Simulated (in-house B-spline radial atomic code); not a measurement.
Inner levels of lawrencium as electrons are removed. A shift is the extra binding of the orbital against the neutral atom ([Rn] 5f14 7s2 7p1/2(1)). The density at the nucleus is averaged over the nuclear charge. Computed with a radial B-spline atomic code at the basis-set limit: Dirac-Hartree-Fock, jj configuration that fills j = l - 1/2 first, finite nuclei.

A number in brackets counts the electrons of a j subshell.

| ion | configuration | shift of 3p1/2 (eV) | shift of 3s1/2 (eV) | shift of 3p3/2 (eV) | radius of 3p1/2 (bohr) | radius of 3s1/2 (bohr) | radius of 3p3/2 (bohr) | Σ<r²> (bohr²) | change of density at nucleus (bohr⁻³) |
| --- | --- | --- | --- | --- | --- | --- | --- | --- | --- |
| Lr68+ | [Ar] 3d10 4s2 4p1/2(2) 4p3/2(3) | 4200.47 | 4179.14 | 4133.24 | 0.11312 | 0.12145 | 0.13281 | 0.8309 | 8883.9 |
| Lr69+ | [Ar] 3d10 4s2 4p1/2(2) 4p3/2(2) | ? | ? | ? | ? | ? | ? | ? | ? |
| Lr70+ | [Ar] 3d10 4s2 4p1/2(2) 4p3/2(1) | ? | ? | ? | ? | ? | ? | ? | ? |
| Lr71+ | [Ar] 3d10 4s2 4p1/2(2) | 4540.31 | 4511.61 | 4457.09 | 0.11286 | 0.12123 | 0.13244 | 0.5832 | 19469.6 |
| Lr72+ | [Ar] 3d10 4s2 4p1/2(1) | 4660.58 | 4634.44 | 4578.08 | 0.11287 | 0.12111 | 0.13226 | 0.51772 | 8393.3 |
| Lr73+ | [Ar] 3d10 4s2 | 4781.59 | 4758.02 | 4699.81 | 0.11278 | 0.12099 | 0.13207 | 0.45317 | -2917.8 |
| Lr74+ | [Ar] 3d10 4s1 | 4904.26 | 4875.69 | 4818.57 | 0.11268 | 0.121 | 0.13189 | 0.38687 | -88107.3 |
| Lr75+ | [Ar] 3d10 | 5027.59 | 4993.98 | 4937.95 | 0.11258 | 0.12092 | 0.13171 | 0.3214 | -174667 |
| Lr76+ | [Ar] 3d3/2(4) 3d5/2(5) | 5225.46 | 5181.96 | 5114.35 | 0.11219 | 0.12056 | 0.1312 | 0.30265 | -169240 |
| Lr77+ | [Ar] 3d3/2(4) 3d5/2(4) | 5424.74 | 5371.21 | 5292.02 | 0.1118 | 0.12021 | 0.13069 | 0.28429 | -163735 |
| Lr78+ | [Ar] 3d3/2(4) 3d5/2(3) | 5625.42 | 5561.72 | 5470.95 | 0.11141 | 0.11985 | 0.13018 | 0.2663 | -158153 |
| Lr79+ | [Ar] 3d3/2(4) 3d5/2(2) | ? | ? | ? | ? | ? | ? | ? | ? |
| Lr80+ | [Ar] 3d3/2(4) 3d5/2(1) | 6030.98 | 5946.51 | 5832.63 | 0.11064 | 0.11913 | 0.12917 | 0.23141 | -146754 |
| Lr81+ | [Ar] 3d3/2(4) | 6235.86 | 6140.8 | 6015.37 | 0.11026 | 0.11878 | 0.12867 | 0.2145 | -140938 |
| Lr82+ | [Ar] 3d3/2(3) | 6431.97 | 6340.63 | 6209 | 0.10988 | 0.1184 | 0.12811 | 0.19904 | -134233 |
| Lr83+ | [Ar] 3d3/2(2) | 6629.51 | 6541.79 | 6403.99 | 0.1095 | 0.11802 | 0.12755 | 0.18391 | -127434 |
| Lr84+ | [Ar] 3d3/2(1) | 6828.46 | 6744.27 | 6600.34 | 0.10912 | 0.11764 | 0.127 | 0.1691 | -120540 |
| Lr85+ | [Ne] 3s2 3p6 | 7028.83 | 6948.08 | 6798.03 | 0.10875 | 0.11726 | 0.12645 | 0.15458 | -113552 |
| Lr86+ | [Ne] 3s2 3p1/2(2) 3p3/2(3) | 7224.83 | 7125.43 | 6983.62 | 0.10842 | 0.11696 | 0.12597 | 0.13525 | -105716 |

Q: Fill in the row of Lr69+.

A: shift of 3p1/2 (eV): 4313.04; shift of 3s1/2 (eV): 4289.28; shift of 3p3/2 (eV): 4240.55; radius of 3p1/2 (bohr): 0.11304; radius of 3s1/2 (bohr): 0.12137; radius of 3p3/2 (bohr): 0.13269; Σ<r²> (bohr²): 0.74719; change of density at nucleus (bohr⁻³): 12371.2.

Q: Fill in the row of Lr70+.

A: shift of 3p1/2 (eV): 4426.32; shift of 3s1/2 (eV): 4400.11; shift of 3p3/2 (eV): 4348.5; radius of 3p1/2 (bohr): 0.11295; radius of 3s1/2 (bohr): 0.1213; radius of 3p3/2 (bohr): 0.13257; Σ<r²> (bohr²): 0.66463; change of density at nucleus (bohr⁻³): 15899.7.

Q: Fill in the row of Lr79+.

A: shift of 3p1/2 (eV): 5827.5; shift of 3s1/2 (eV): 5753.49; shift of 3p3/2 (eV): 5651.16; radius of 3p1/2 (bohr): 0.11103; radius of 3s1/2 (bohr): 0.11949; radius of 3p3/2 (bohr): 0.12967; Σ<r²> (bohr²): 0.24868; change of density at nucleus (bohr⁻³): -152492.

Time and hardware: 20 timed runs behind this needed 0.16 to 2 s of wall time each (median 0.35 s), on one thread (processor not recorded).
